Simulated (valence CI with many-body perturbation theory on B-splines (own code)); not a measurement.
The numbers below are computed, except where a source is named.
A CI+MBPT run for Mc CX

Method: relativistic CI+MBPT: four valence electrons over a frozen Dirac-Fock core [He], a basis of 11 s, 11 p, 9 d, 7 f, 5 g, 2 h, 1 i functions for each j, with the one-electron correlation potential Σ1 (screened to all orders), the two-electron term Σ2, the three-electron term Σ3, Breit, model QED; selected single and double excitations, second order for the rest (own B-spline code, finite nucleus).

Command, and the settings that its task file holds:

```sh
python run_cv.py task.json out
```

```
atom Mc  Z=115  mass_number=290  rms_radius_fm=6.1036
core [He]
valence 2s2 2p2
avg = 1
basis = L
breit = 1
cap = 40000
capref = 1200
cscale = 1
de = 0.0
dress = 1
eps = 2e-08
h = 0.27
hh = 1
l2 = 3
lcore = 6
maxit = 60
n2 = 5
natural = 1
nlev = 60
nno = [7, 7, 6, 5, 4, 2, 1]
nroot = 26
nsp = [4, 4, 3, 2, 1, 0, 0]
pt2 = 1
qed = 1
rpa = 1
s1 = 1
s2 = 1
s3 = 1
screen = 1
tol = 2e-05
```

It took 5.7 min on 1 thread of Intel(R) Xeon(R) Platinum 8375C CPU @ 2.90GHz (Ice Lake) (shared host).

Log. The first blocks belong to the next ion, which gives the ionisation energy. Fields: 2J, parity (1 odd), roots, reference size, generating configurations, candidates as configurations/state functions, variational space P, stored matrix elements, Davidson steps; e2 is the range of second-order energies in hartree. The first line gives the box (bohr), its intervals, the orbitals and the steps of their self-consistent field. Window is the range of levels sought, series limit the energy at which the first omitted orbital would enter, core excitation an estimate of the first excitation out of the core, left out the lowest levels not solved, and shifts from estimates the range by which levels moved from their first estimate, all in cm⁻¹.

```
rmax 0.8 intervals 51 orbitals 81 references ['2s2 2p2', '2s 2p3', '2p4'] scf 2 t 1.0
2J=1 par=1 roots 2 ref 46 generators 2 cand 2890/4146 P 1846/2806 nnz 1.6e+06 it 4
2J=1 par=1 roots 2 ref 46 generators 2 cand 1081/1386 P 2058/3141 nnz 2.1e+06 it 4
   second order: generators 2 cand 869/1051 e2 -0.00000 -0.00000
2J=1 par=0 roots 2 ref 44 generators 2 cand 2868/4160 P 1968/2981 nnz 1.7e+06 it 4
2J=1 par=0 roots 2 ref 44 generators 2 cand 936/1223 P 2176/3308 nnz 2.1e+06 it 4
   second order: generators 2 cand 728/896 e2 -0.00000 -0.00000
reference levels 694, estimated 456, window 373763651 1/cm; series limit 401522863, core excitation 1340297765
2J=0 par=0 roots 9 ref 38 generators 9 cand 13920/19110 P 5597/7999 nnz 3.6e+06 it 5
2J=0 par=0 roots 9 ref 38 generators 9 cand 8358/11149 P 9377/13827 nnz 1e+07 it 5
   second order: generators 12 cand 9428/13665 e2 -0.00002 -0.00000
2J=2 par=0 roots 16 ref 84 generators 14 cand 30096/90482 P 2903/7999 nnz 4.4e+06 it 5
2J=2 par=0 roots 16 ref 84 generators 14 cand 27241/82567 P 12383/40000 nnz 7e+07 it 5
   second order: generators 17 cand 21736/71716 e2 -0.00023 -0.00007
2J=4 par=0 roots 17 ref 98 generators 15 cand 37353/160103 P 2691/7997 nnz 4.5e+06 it 5
2J=4 par=0 roots 17 ref 98 generators 15 cand 34715/152204 P 10245/39998 nnz 7.2e+07 it 5
   second order: generators 19 cand 32693/172058 e2 -0.00141 -0.00039
2J=4 par=1 roots 17 ref 89 generators 14 cand 37254/159962 P 2534/8000 nnz 4.8e+06 it 4
2J=4 par=1 roots 17 ref 89 generators 15 cand 36200/164102 P 9841/39997 nnz 7.4e+07 it 5
   second order: generators 17 cand 31652/158044 e2 -0.00132 -0.00036
2J=2 par=1 roots 18 ref 79 generators 15 cand 30222/90662 P 3021/7999 nnz 4.6e+06 it 4
2J=2 par=1 roots 18 ref 79 generators 16 cand 28644/91196 P 12665/40000 nnz 7e+07 it 5
   second order: generators 20 cand 25076/87590 e2 -0.00029 -0.00006
2J=6 par=1 roots 7 ref 67 generators 7 cand 26793/133804 P 2528/7997 nnz 4.6e+06 it 5
2J=6 par=1 roots 7 ref 67 generators 8 cand 27112/145622 P 8945/39995 nnz 8.8e+07 it 5
   second order: generators 10 cand 23542/148827 e2 -0.00031 -0.00016
2J=0 par=1 roots 7 ref 30 generators 7 cand 13808/18932 P 5561/8000 nnz 3.7e+06 it 5
2J=0 par=1 roots 7 ref 30 generators 8 cand 9702/12862 P 9229/13634 nnz 9.9e+06 it 5
   second order: generators 10 cand 9446/13667 e2 -0.00002 -0.00000
2J=6 par=0 roots 6 ref 74 generators 6 cand 25196/128173 P 2307/8000 nnz 4.6e+06 it 5
...
2J=8 par=1 roots 2 ref 39 generators 2 cand 7933/41097 P 2724/15288 nnz 3.4e+07 it 4
   second order: generators 3 cand 11028/67165 e2 -0.00003 -0.00001
2J=10 par=1 roots 1 ref 17 generators 1 cand 4930/26227 P 978/6136 nnz 1.1e+07 it 4
2J=10 par=1 roots 1 ref 17 generators 1 cand 3963/20108 P 1198/7596 nnz 1.7e+07 it 4
   second order: generators 1 cand 3743/18648 e2 -0.00001 -0.00001
2J=10 par=0 roots 1 ref 21 generators 1 cand 4895/26213 P 982/6102 nnz 1.1e+07 it 5
2J=10 par=0 roots 1 ref 21 generators 1 cand 3926/20132 P 1196/7541 nnz 1.7e+07 it 3
   second order: generators 2 cand 7709/50465 e2 -0.00002 -0.00002
left out: unestimated 415712522, estimated 398743345, shifts from estimates -1851 to 1410
operators 0.4
```

The Davidson iterations converged.

The last digits are not significant, and no measured levels were compared; by estimate large intervals hold to a few tenths of a per cent, small ones and those within an open d or f shell to about a per cent. Among the levels kept, up to 310 cm⁻¹ of a level comes from second order outside the variational space, and about a tenth of that is noise between levels of different J, which matters for small intervals. The start configuration was taken from a lighter ion of the sequence.

* Valence energy: -8537.873 hartree
* Ionisation energy: 56737 eV
* Reference configurations for the orbitals: 2s2 2p2, 2s 2p3, 2p4
* Radial orbitals: 81
* Box radius: 0.7662 bohr
* Largest variational space: 40000
* Lowest levels: (2s^2 2p1/2^2) J=0 0.00, (2s^2 2p1/2 2p3/2) J=1 105460, (2s^2 2p1/2 2p3/2) J=2 105520, (2s 2p1/2^2 2p3/2) J=2 109560, (2s 2p1/2^2 2p3/2) J=1 110970, (2s^2 2p3/2^2) J=2 212250, (2s^2 2p3/2^2) J=0 213270, (2s 2p1/2 2p3/2^2) J=2 [a] 214980, (2s 2p1/2 2p3/2^2) J=3 215240, (2s 2p1/2 2p3/2^2) J=0 216640, (2s 2p1/2 2p3/2^2) J=2 [b] 216890, (2s 2p1/2 2p3/2^2) J=1 [a] 216930, (2s 2p1/2 2p3/2^2) J=1 [b] 216950, (2p1/2^2 2p3/2^2) J=2 221290 × 10³ cm⁻¹

Levels are named by their leading jj configuration (3d3/2^4 stands for four electrons in 3d with j = 3/2), which in mixed levels can hold well under half, so a name can repeat and another be missing. Letters in brackets count levels of one name in rising energy.
